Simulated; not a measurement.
Values are calculated unless marked as measured or tabulated.
Question: These are the eigenvalues of the occupied orbitals of an atom or ion with whole-number occupations (hartree). Code: a radial shooting solver on a logarithmic mesh with Libxc functionals. Model: scalar-relativistic Kohn-Sham, PW91, spin-polarised, spherical densities, point nucleus.

1s up: -8094.994
1s down: -8094.994
2s up: -1689.370
2s down: -1689.370
2p up: -1205.702
2p down: -1205.702
3s up: -457.5365
3s down: -457.5363
3p up: -329.7601
3p down: -329.7599
3d up: -263.0660
3d down: -263.0658
4s up: -134.0926
4s down: -134.0923
4p up: -93.02247
4p down: -93.02215
4d up: -67.71035
4d down: -67.71003
4f up: -45.11471
4f down: -45.11440
5s up: -36.77100
5s down: -36.77041
5p up: -22.99247
5p down: -22.99193
5d up: -13.60440
5d down: -13.60374
6s up: -7.72488
6s down: -7.72340
5f up: -5.13992
5f down: -5.13903
6p up: -3.78263
6p down: -3.78124
6d up: -1.14449
6d down: -1.14022
7s up: -0.93622
7s down: -0.92354
7p up: -0.23643
7p down: -0.21705

Which element is it, and in what charge state? The configuration may be excited. Open shells, if any, are filled with parallel spins first.

Answer: Z = 117, tennessine, charge 0: Ts in [Rn] 5f14 6d10 7s2 7p5. The list shows which subshells hold electrons but not how many an open one holds; the 1s level, -8095 hartree, gives Z - s = 127.2 by -(Z - s)^2/2, which with screening and relativity narrows Z to a few neighbours, and the depths of the outer levels then fix element, charge and occupations together.

The calculation behind this took 0.57 s (wall time) on one thread of Arm Neoverse N1. The host was shared with other jobs.
